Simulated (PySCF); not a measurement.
Ligand exchange on a metal centre used in film growth or etching (Zr OCH3-Br). All species are isolated molecules in the gas phase. One relaxed conformer stands for each flexible species; it need not be the lowest.

The HOMO–LUMO gap from two functionals at the same geometries (r2SCAN-D4/def2-SVP), both in PySCF: PBE-D3(BJ)/def2-TZVP and B3LYP-D3(BJ)/def2-TZVP. B3LYP has the VWN-RPA correlation part, as in Gaussian. 

```json
[
 {"species": "0 of 4 OCH3 replaced by Br ([Zr(OCH3)4])", "B3LYP-D3(BJ)/def2-TZVP (eV)": "7.17"},
 {"species": "1 of 4 OCH3 replaced by Br ([Zr(OCH3)3(Br)])", "B3LYP-D3(BJ)/def2-TZVP (eV)": "7.04"},
 {"species": "2 of 4 OCH3 replaced by Br ([Zr(OCH3)2(Br)2])", "B3LYP-D3(BJ)/def2-TZVP (eV)": "6.26"},
 {"species": "3 of 4 OCH3 replaced by Br ([Zr(OCH3)(Br)3])", "B3LYP-D3(BJ)/def2-TZVP (eV)": "5.88"},
 {"species": "4 of 4 OCH3 replaced by Br", "B3LYP-D3(BJ)/def2-TZVP (eV)": "5.55"}
]
```

Question: What does PBE-D3(BJ)/def2-TZVP give for each?

Answer: 
- 0 of 4 OCH3 replaced by Br ([Zr(OCH3)4]): 5.47
- 1 of 4 OCH3 replaced by Br ([Zr(OCH3)3(Br)]): 5.36
- 2 of 4 OCH3 replaced by Br ([Zr(OCH3)2(Br)2]): 4.70
- 3 of 4 OCH3 replaced by Br ([Zr(OCH3)(Br)3]): 4.38
- 4 of 4 OCH3 replaced by Br: 4.05
Over these rows, drawn at random from the members with no instability flagged (it was tested for open shells, ions and some series alone), PBE minus B3LYP-D3(BJ): mean -1.59 eV, from -1.70 eV to -1.50 eV.
